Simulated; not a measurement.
Ionisation ladder of gold, from Au to Au21+. Each ion is in the ground configuration listed by NIST, and IE = E(next ion) - E(this ion). Calculated with a radial shooting solver on a logarithmic mesh with Libxc functionals: scalar-relativistic Kohn-Sham, LDA (Slater exchange, VWN5 correlation), spin-polarised, spherical densities, finite nucleus; open shells are filled with parallel spins first (spin-orbit coupling, left out, can overturn this in heavy ions); Fermi nuclear charge, rms radius 5.4371 fm.

| species | configuration | E (hartree) | IE, Delta-SCF (eV) | -e(HOMO) (eV) | HOMO | <r> HOMO (bohr) | IE, NIST (eV) | kind | error (eV) |
|---|---|---|---|---|---|---|---|---|---|
| Au | [Xe] 4f14 5d10 6s1 | -18997.1684 | 9.908 | 6.338 | 6s up | 2.83 | 9.226 | exp. | +0.683 |
| Au+ | [Xe] 4f14 5d10 | -18996.8042 | 21.359 | 15.624 | 5d | 1.58 | 20.20 | exp. | +1.156 |
| Au2+ | [Xe] 4f14 5d9 | -18996.0193 | 33.684 | 27.327 | 5d down | 1.50 | 30 | theory | +3.684 |
| Au3+ | [Xe] 4f14 5d8 | -18994.7814 | 47.092 | 40.237 | 5d down | 1.44 | 45 | theory | +2.092 |
| Au4+ | [Xe] 4f14 5d7 | -18993.0508 | 61.386 | 54.121 | 5d down | 1.39 | 60 | theory | +1.386 |
| Au5+ | [Xe] 4f14 5d6 | -18990.7949 | 76.414 | 68.812 | 5d down | 1.34 | 74 | theory | +2.414 |
| Au6+ | [Xe] 4f14 5d5 | -18987.9868 | 96.544 | 88.315 | 5d up | 1.30 | 94 | theory | +2.544 |
| Au7+ | [Xe] 4f14 5d4 | -18984.4388 | 113.47 | 104.95 | 5d up | 1.26 | 112 | theory | +1.5 |
| Au8+ | [Xe] 4f14 5d3 | -18980.2687 | 130.97 | 122.18 | 5d up | 1.23 | 130 | theory | +0.9 |
| Au9+ | [Xe] 4f14 5d2 | -18975.4556 | 148.97 | 139.95 | 5d up | 1.20 | 149 | theory | 0.0 |
| Au10+ | [Xe] 4f14 5d1 | -18969.9810 | 167.40 | 158.19 | 5d up | 1.18 | 168 | semi-emp. | -0.8 |
| Au11+ | [Xe] 4f14 | -18963.8291 | 253.17 | 242.33 | 5p | 0.985 | 248 | semi-emp. | +5.2 |
| Au12+ | [Kr] 4d10 4f14 5s2 5p5 | -18954.5252 | 275.32 | 264.38 | 5p down | 0.972 | 275 | theory | +0.3 |
| Au13+ | [Kr] 4d10 4f14 5s2 5p4 | -18944.4073 | 297.60 | 286.64 | 5p down | 0.960 | 299 | theory | -1.4 |
| Au14+ | [Kr] 4d10 4f14 5s2 5p3 | -18933.4707 | 324.97 | 313.53 | 5p up | 0.948 | 324 | theory | +1.0 |
| Au15+ | [Kr] 4d10 4f14 5s2 5p2 | -18921.5284 | 348.34 | 336.84 | 5p up | 0.937 | 365 | theory | -16.7 |
| Au16+ | [Kr] 4d10 4f14 5s2 5p1 | -18908.7272 | 371.77 | 360.28 | 5p up | 0.926 | 392 | theory | -20.2 |
| Au17+ | [Kr] 4d10 4f14 5s2 | -18895.0648 | 462.73 | 442.13 | 4f | 0.475 | 433 | theory | +29.7 |
| Au18+ | [Kr] 4d10 4f13 5s2 | -18878.0599 | 504.87 | 473.98 | 5s down | 0.830 | 487 | theory | +17.9 |
| Au19+ | [Kr] 4d10 4f12 5s2 | -18859.5065 | 518.40 | 505.59 | 5s down | 0.818 | 520 | theory | -1.6 |
| Au20+ | [Kr] 4d10 4f12 5s1 | -18840.4555 | 548.47 | 535.43 | 5s up | 0.809 | 550 | theory | -1.5 |
| Au21+ | [Kr] 4d10 4f12 | -18820.2997 | 614.15 | 591.70 | 4f down | 0.453 | 600 | theory | +14.2 |

Reference values: NIST Atomic Spectra Database (exp. = measured, semi-emp. = semi-empirical, theory = theoretical value adopted there). Errors are taken from the NIST values before rounding. The ionisation energy per charge of the ion left behind rises most, in proportion, at Au11+ ([Xe] 4f14), from 15.218 to 21.098 eV. Against the entries that are not theoretical the mean signed error is +3.7 % and the largest +7.4 %. Open shells are spherical and high-spin; term and fine-structure splittings are not resolved. Spin-orbit splitting is averaged out at the scalar-relativistic level.

Timing: 23 timed runs behind this took 0.21 to 0.3 s of wall time each (median 0.26 s), on one thread (processor not recorded).
